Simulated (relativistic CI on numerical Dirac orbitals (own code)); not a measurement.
Sensitivity of the levels of Db49+ to α and to the nuclear radius

These numbers are calculated, not measured: Dirac-Coulomb-Breit CI, KLI orbitals optimised for each configuration, derivatives by finite differences, unscaled Slater integrals, QED left out (own radial code, finite nucleus).

Configurations in the expansion (outside the closed core [Ar] 3d10): 4s²4p⁶4d¹⁰4f¹⁰, 4s²4p⁶4d⁹4f¹¹, 4s²4p⁵4d¹⁰4f¹¹, 4s4p⁶4d¹⁰4f¹¹, 4p⁶4d¹⁰4f¹², 4p⁶4d¹⁰4f¹⁰5s². Levels of other configurations are missing.

With x = (α/α₀)² − 1 an excitation energy changes as ω = ω₀ + qx; K = 2q/ω₀ is the relative enhancement. Terms are leading LS components, so labels can repeat. The field-shift factor is F = δν/δ⟨r²⟩ for the transition from the lowest level.

Lowest level 4s²4p⁶4d¹⁰4f¹⁰ ⁵I8.

```
             Level  ω₀ (cm⁻¹)  q (cm⁻¹)       K  F (GHz/fm²)
4s²4p⁶4d¹⁰4f¹⁰ ³G5      62113      2038  0.0656         3.09
4s²4p⁶4d¹⁰4f¹⁰ ³D2      71692     879.7  0.0245         3.12
4s²4p⁶4d¹⁰4f¹⁰ ³H6     105165     15890   0.302         7.82
4s²4p⁶4d¹⁰4f¹⁰ ³F4     120837     13110   0.217         7.91
4s²4p⁶4d¹⁰4f¹⁰ ³F4     127990      9026   0.141         7.55
4s²4p⁶4d¹⁰4f¹⁰ ¹D2     177780     24690   0.278         12.8
4s²4p⁶4d¹⁰4f¹⁰ ⁵I7     204287    205600    2.01         49.9
4s²4p⁶4d¹⁰4f¹⁰ ⁵I8     236869    194800    1.64         49.7
4s²4p⁶4d¹⁰4f¹⁰ ⁵F5     262428    210900    1.61         53.5
4s²4p⁶4d¹⁰4f¹⁰ ³G4     265646    206200    1.55         52.7
4s²4p⁶4d¹⁰4f¹⁰ ⁵G6     270526    208500    1.54         53.7
4s²4p⁶4d¹⁰4f¹⁰ ³P0     271415     41740   0.308         20.3
4s²4p⁶4d¹⁰4f¹⁰ ³L9     274981    193600    1.41         51.6
```

At this charge energies of transitions that change n are usually good to better than 1 %, and those within a shell (Δn = 0) to a few per cent.
